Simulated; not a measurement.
Consider the redistribution: `O[Si](O)(O)O[SiH2]F` + `C[O][In]([CH3])[F]` → `[CH3][In]([F])[O][Si](O)(O)O` + `CO[SiH2]F`.

Computed with an electronic-structure code on PBE0-D4/def2-TZVP structures; ΔE is electronic, products minus reactants. CCSD(T)/CBS adds triple-zeta CCSD(T) − MP2 to the extrapolated MP2 energy (def2 sets, frozen cores). Functionals use def2-TZVPP. B3LYP here is the variant with VWN-RPA as its local correlation; programs differ in this. HSE06 is defined as in plane-wave codes. Elements past krypton have def2 core potentials. For In outer-core shells are correlated without core-valence functions, which leaves a few kJ/mol of doubt a bond. One conformer a species, not always the lowest. Close contacts that the SMILES don't draw, and that count in the energies: O···In 2.38 Å in `[CH3][In]([F])[O][Si](O)(O)O`.

Q: Is it downhill or uphill in electronic energy at CCSD(T)/CBS, and by how much? (An estimate is asked.)

A: Computed: Downhill: ΔE = -39.1 kJ/mol.

Q: What do these levels give: r2SCAN-D4, B97M-V, PBE0-D4, CAM-B3LYP-D4, ωB97X-V, PBE-QIDH, B3LYP, r2SCAN0, HSE06, HF/def2-SVP, MP2/def2-TZVPP, CCSD(T)/def2-TZVPP? (An estimate is asked.)

A: The calculation gave: r2SCAN-D4 -36.4, B97M-V -34.1, PBE0-D4 -32.7, CAM-B3LYP-D4 -29.1, ωB97X-V -37.0, PBE-QIDH -36.9, B3LYP -20.1, r2SCAN0 -36.6, HSE06 -30.3, HF/def2-SVP -31.7, MP2/def2-TZVPP -38.7, CCSD(T)/def2-TZVPP -37.3 kJ/mol.

Largest T1 diagnostic among the species: 0.016.

The D4 term adds −4.3 kJ/mol with B3LYP and −2.1 kJ/mol with PBE0; it sums over pairs of atoms, weighted by their polarisabilities, and B3LYP, whose exchange is more repulsive, gets the larger term. Leaving LDA and LC-ωPBE aside and taking each functional with its dispersion term where it has one, the values, not all of them listed here, spread over 19.8 kJ/mol, from ωB97M-V to BLYP-D4. LDA lies −16.4 kJ/mol from PBE without D4.

Wall-clock times of runs on species here (9 to 14 atoms): BLYP-D4/def2-TZVPP single point (4 runs), 2.3 to 13 s each on 2 to 4 threads, plus one NVIDIA H100 GPU for 2 of the runs; PBE0-D4/def2-TZVP vibrational analysis (3 runs), 2.1 to 2.9 min each on 2 to 4 threads, plus one NVIDIA H100 GPU for one of the runs. They ran on AMD EPYC 7R13 or Arm Neoverse V2 (where recorded). Some hosts and some GPUs were shared, and the program was a development build.
